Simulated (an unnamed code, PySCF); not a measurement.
This PySCF input computes a B3LYP/def2-TZVPD energy:

```python
from pyscf import gto, scf, dft

mol = gto.M(
    atom='''
    F    -1.05585906   -0.76533422   -0.06923372
    O     0.75895965    0.15060829   -1.57133207
    H     0.76047728    1.02197646   -1.16283373
    H     0.01375699   -0.30736923   -1.04543384
    O     0.24135881    0.57446761    1.63692393
    H     1.10263810    0.32849352    1.28500004
    H    -0.37668857    0.04430007    1.02163606
    ''',
    basis='def2-tzvpd',
    charge=-1,
    spin=0,
    verbose=4,
)

mf = dft.RKS(mol, xc='b3lyp').density_fit(auxbasis='def2-universal-jkfit')
mf.grids.level = 3
mf.conv_tol = 1e-9
mf.max_cycle = 100
mf.max_memory = 1500
mf.kernel()
if not mf.converged:
    mf = mf.newton()
    mf.kernel(mf.make_rdm1())
mf.analyze()
```

**Question.** Write an input for the same energy in the unnamed code and say what it gives.

**Answer.** 
Unnamed-code input:
```yaml
crystal:
  periodic: [false, false, false]
  atoms:
    - {symbol: F, position_ang: [-1.05585906, -0.76533422, -0.06923372]}
    - {symbol: O, position_ang: [0.75895965, 0.15060829, -1.57133207]}
    - {symbol: H, position_ang: [0.76047728, 1.02197646, -1.16283373]}
    - {symbol: H, position_ang: [0.01375699, -0.30736923, -1.04543384]}
    - {symbol: O, position_ang: [0.24135881, 0.57446761, 1.63692393]}
    - {symbol: H, position_ang: [1.10263810, 0.32849352, 1.28500004]}
    - {symbol: H, position_ang: [-0.37668857, 0.04430007, 1.02163606]}
basis:
  gaussian:
    orbitals: def2-TZVPD
hamiltonian:
  xc: {name: B3LYP}
total_charge: -1
output: {forces: true}
```
It gives -252.90932 Eh, and PySCF -252.90937 Eh, a difference of 0.05 mEh, from the treatment of integrals and grids.

It need not be the lowest isomer of its formula.
